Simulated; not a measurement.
A geometry optimisation was started from the structure below. SiHCl3, start shape: square planar, second arrangement of the ligands; pre-relaxed with PBE0/def2-TZVP. The geometry shown is the pre-relaxed one.

```xyz
5

Si     0.0000    -0.0890     0.0000
Cl     2.0991    -0.1589     0.0000
Cl     0.0000     1.9771     0.0000
Cl    -2.0991    -0.1589     0.0000
H      0.0000    -1.5703     0.0000
```
Charge 0, spin multiplicity 1.

Question: Does this structure survive relaxation with frozen-core MP2/def2-TZVP, restricted, and what comes out?

Answer: After 4 energy evaluations the energy has fallen by 0.01 kcal/mol and the intended bonds are there, in a shape that is square planar, trans Cl/Cl, Cl/H. The end point (C2v): first-order saddle, 404i cm⁻¹. The lowest imaginary mode moves mainly H5. The symmetry of the start probably held the run here.
Displaced along the imaginary mode, the structure relaxes by a further 60.9 kcal/mol and now the bonds are those of the previous point, in a shape that is tetrahedral (now against before: Cl–Si 2.03 against 2.07/2.10 Å; sorted bond angles differing by up to 71°). The end point (C3v): minimum.

Final geometry:
Bond lengths (Å): Si1–Cl2 2.029, Si1–Cl3 2.029, Si1–Cl4 2.029, Si1–H5 1.461; angles (°): Cl2–Si1–Cl3 109.5, Cl2–Si1–Cl4 109.5, Cl2–Si1–H5 109.4, Cl3–Si1–Cl4 109.5, Cl3–Si1–H5 109.4, Cl4–Si1–H5 109.4.

Bonds are judged by distance (1.2 times the sum of covalent radii, 1.32 for bridging hydrogen, 1.5 where pieces are held stiffly; atoms across a flat four-ring of two O, N, S or halogen bridges, and doubly bridged s-block atoms, are not joined).
